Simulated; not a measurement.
Yb V, configuration [Xe] 4f12 (the NIST ground configuration). Calculated with a radial shooting solver on a logarithmic mesh with Libxc functionals: non-relativistic Kohn-Sham, LDA (Slater exchange, Perdew-Wang correlation), spin-polarised, spherical densities, point nucleus; open shells are filled with parallel spins first (spin-orbit coupling, left out, can overturn this in heavy ions); relativity is left out, which matters for an element this heavy.

Radial electron density D(r) = 4 pi r^2 rho(r):

r (bohr),D(r) (e/bohr),spin D(r)
0.001956,8.948,-0.00000264
0.002609,14.53,-0.00000427
0.00348,22.88,-0.00000672
0.004642,34.62,-0.0000101
0.006142,49.21,-0.0000143
0.008192,65.97,-0.0000192
0.01093,80.89,-0.0000241
0.01457,89.02,-0.0000300
0.01928,87.80,-0.0000438
0.02572,82.02,-0.0000914
0.0343,84.51,-0.000224
0.04575,102.9,-0.000432
0.06102,121.6,0.000132
0.08073,116.6,0.00681
0.1077,99.20,0.0447
0.1436,104.5,0.194
0.1915,108.7,0.619
0.2534,75.76,1.45
0.338,54.87,2.54
0.4508,64.89,3.16
0.6013,50.87,2.73
0.802,25.05,1.70
1.061,14.39,0.788
1.415,8.687,0.221
1.888,3.088,0.0208
2.518,0.4923,-0.00322
3.331,0.03107,-0.000569
4.443,0.0005006,-0.0000158

D(r) has 4 maxima, at r = 0.0160, 0.0666, 0.174, 0.466 bohr, and minima at 0.0285, 0.118, 0.333 bohr, inside which lie 1.96, 11.47, 29.99 electrons.

Run time: the run behind this took 0.3 s (wall time) on one thread (processor not recorded).
